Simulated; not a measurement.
Start from `CN[CH2][GeH3]` and change one atom or group to get `[SiH3]N[CH2][GeH3]`.

PBE0-D4/def2-TZVP geometries, multiplicity 1. Each molecule was computed in one conformer, which needn't be the lowest.

Scalar relativity is left out up to krypton.

```tsv
property	`CN[CH2][GeH3]`
LUMO energy (B3LYP/def2-TZVPP) / eV	0.48
LUMO energy (ωB97M-V/def2-TZVPP) / eV	2.30
HOMO–LUMO gap (PBE/def2-TZVPP) / eV	5.10
size of the dipole moment (ωB97M-V/def2-TZVPP) / D	1.19
HOMO–LUMO gap (PBE0/def2-TZVPP) / eV	7.31
LUMO energy (PBE0/def2-TZVPP) / eV	0.78
```

**Question.** What does the change do to each property? (Best estimate.)

**Answer.** The calculation gave: 
```csv
property,`[SiH3]N[CH2][GeH3]`,shift
LUMO energy (B3LYP/def2-TZVPP) / eV,0.00,-0.48
LUMO energy (ωB97M-V/def2-TZVPP) / eV,1.81,-0.49
HOMO–LUMO gap (PBE/def2-TZVPP) / eV,4.87,-0.23
size of the dipole moment (ωB97M-V/def2-TZVPP) / D,0.79,-0.40
HOMO–LUMO gap (PBE0/def2-TZVPP) / eV,6.98,-0.33
LUMO energy (PBE0/def2-TZVPP) / eV,0.24,-0.54
```

With PBE0 the HOMO falls by 0.21 eV and the LUMO falls by 0.54 eV, so the gap narrows by about 0.33 eV. PBE moves the HOMO by -0.33 eV and ωB97M-V by -0.13 eV. Dipoles are sizes alone; their direction can turn.

B3LYP here is the variant with VWN-RPA as its local correlation; programs differ in this.

Positive LUMOs are unbound, so they and the gaps depend on the basis.

Wall times of runs on species here (13 atoms): PBE0-D4/def2-TZVPP single point (2 runs), 4.1 to 4.4 s each; B97M-V/def2-TZVPP single point, 6.5 s; wB97M-V/def2-TZVPP single point (2 runs), 16 s each; PBE0-D4/def2-TZVP relaxation (2 runs), 31 to 52 s each; PBE0-D4/def2-TZVP vibrational analysis, 2.3 min. They ran on 4 threads of Arm Neoverse V1 (where recorded). Some hosts were shared, so the times are rough. The program was a development build.
